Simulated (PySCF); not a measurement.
Al(H)2(OH)(PH3) (AlH6OP), SMILES P.[OH][AlH2] (of its parts, which are bonded in the computed structure), neutral, multiplicity 1.

The structure is a stationary point at PBE0-D3(BJ)/def2-SVP.

Method: PySCF with PBE0-D3(BJ)/def2-SVP.

Frequencies are harmonic and unscaled.

```json
[
 {"mode": "1", "ν (cm⁻¹)": "65", "IR (km/mol)": "2.0", "moving atoms (share of kinetic energy)": "O 50 %, H 26 %, P 13 %, Al 12 %"},
 {"mode": "2", "ν (cm⁻¹)": "101", "IR (km/mol)": "0.6", "moving atoms (share of kinetic energy)": "H 91 %"},
 {"mode": "3", "ν (cm⁻¹)": "190", "IR (km/mol)": "8.8", "moving atoms (share of kinetic energy)": "H 96 %"},
 {"mode": "4", "ν (cm⁻¹)": "210", "IR (km/mol)": "1.3", "moving atoms (share of kinetic energy)": "Al 40 %, P 38 %, H 21 %"},
 {"mode": "5", "ν (cm⁻¹)": "289", "IR (km/mol)": "106.5", "moving atoms (share of kinetic energy)": "H 86 %"},
 {"mode": "6", "ν (cm⁻¹)": "348", "IR (km/mol)": "14.9", "moving atoms (share of kinetic energy)": "H 71 %, P 14 %, Al 9 %"},
 {"mode": "7", "ν (cm⁻¹)": "484", "IR (km/mol)": "80.3", "moving atoms (share of kinetic energy)": "H 89 %"},
 {"mode": "8", "ν (cm⁻¹)": "521", "IR (km/mol)": "31.9", "moving atoms (share of kinetic energy)": "H 93 %"},
 {"mode": "9", "ν (cm⁻¹)": "652", "IR (km/mol)": "214.5", "moving atoms (share of kinetic energy)": "H 75 %, O 17 %, Al 8 %"},
 {"mode": "10", "ν (cm⁻¹)": "679", "IR (km/mol)": "513.3", "moving atoms (share of kinetic energy)": "H 88 %"},
 {"mode": "11", "ν (cm⁻¹)": "752", "IR (km/mol)": "78.8", "moving atoms (share of kinetic energy)": "H 83 %, O 16 %"},
 {"mode": "12", "ν (cm⁻¹)": "835", "IR (km/mol)": "153.1", "moving atoms (share of kinetic energy)": "O 38 %, Al 38 %, H 24 %"},
 {"mode": "13", "ν (cm⁻¹)": "989", "IR (km/mol)": "23.5", "moving atoms (share of kinetic energy)": "H 91 %"},
 {"mode": "14", "ν (cm⁻¹)": "1113", "IR (km/mol)": "8.0", "moving atoms (share of kinetic energy)": "H 98 %"},
 {"mode": "15", "ν (cm⁻¹)": "1117", "IR (km/mol)": "9.7", "moving atoms (share of kinetic energy)": "H 98 %"},
 {"mode": "16", "ν (cm⁻¹)": "1879", "IR (km/mol)": "235.9", "moving atoms (share of kinetic energy)": "H 96 %"},
 {"mode": "17", "ν (cm⁻¹)": "1908", "IR (km/mol)": "163.4", "moving atoms (share of kinetic energy)": "H 97 %"},
 {"mode": "18", "ν (cm⁻¹)": "2462", "IR (km/mol)": "18.9", "moving atoms (share of kinetic energy)": "H 98 %"},
 {"mode": "19", "ν (cm⁻¹)": "2487", "IR (km/mol)": "17.6", "moving atoms (share of kinetic energy)": "H 97 %"},
 {"mode": "20", "ν (cm⁻¹)": "2493", "IR (km/mol)": "14.0", "moving atoms (share of kinetic energy)": "H 97 %"},
 {"mode": "21", "ν (cm⁻¹)": "3981", "IR (km/mol)": "76.8", "moving atoms (share of kinetic energy)": "H 94 %"}
]
```
